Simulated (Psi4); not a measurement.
A dimer, C2H2 ··· F2 (SMILES C#C and FF); the first 4 atoms form monomer A.

```
6

C     -0.5273    -0.2802     0.0399
C      0.5273     0.2801    -0.0400
H     -1.4639    -0.7770     0.1112
H      1.4638     0.7771    -0.1111
F      0.2516     0.5684    -3.2231
F     -0.9797    -0.0842    -3.1331
```

Q: What interaction energy does SAPT0/jun-cc-pVDZ, frozen core in Psi4 1.11 give, and which attractive term is the largest?

A: Total 0.49 kcal/mol: electrostatics -0.87, exchange 2.20, induction -0.12, dispersion -0.71. The most attractive term is electrostatics.
